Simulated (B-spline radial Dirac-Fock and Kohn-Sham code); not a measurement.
## Relativistic shifts of the levels of Th⁵¹⁺

System: Th⁵¹⁺, [Kr] 4d3.

Both columns are ΔSCF binding energies of the configuration average from an atomic code on a B-spline grid: non-relativistic Hartree-Fock with a point nucleus, and Dirac-Fock with a finite nucleus and the Coulomb interaction alone, averaged over the two j levels with weights 2j+1.

```csv
shell,Hartree-Fock (eV),Dirac-Fock (eV),shift (eV),shift (%)
1s,99200.7,113017.7,+13817.00,+13.93
2s,19435.8,23254.8,+3819.05,+19.65
2p,18854.9,20182.8,+1327.92,+7.04
3s,6771.0,7796.7,+1025.69,+15.15
3p,6497.4,6905.8,+408.35,+6.28
3d,5998.2,5993.6,-4.57,-0.08
4s,3240.1,3595.0,+354.94,+10.95
4p,3106.3,3255.9,+149.61,+4.82
4d,2893.0,2907.0,+14.00,+0.48
```

Relativity binds 1s, 2s, 2p, 3s, 3p, 4s, 4p, 4d more strongly, among those listed most of all 2s in relative terms, and 3d more weakly, because the contracted s and p shells screen the nucleus better.

Values without a named source are computed, but for edge energies of neutral atoms, which are taken from tables.
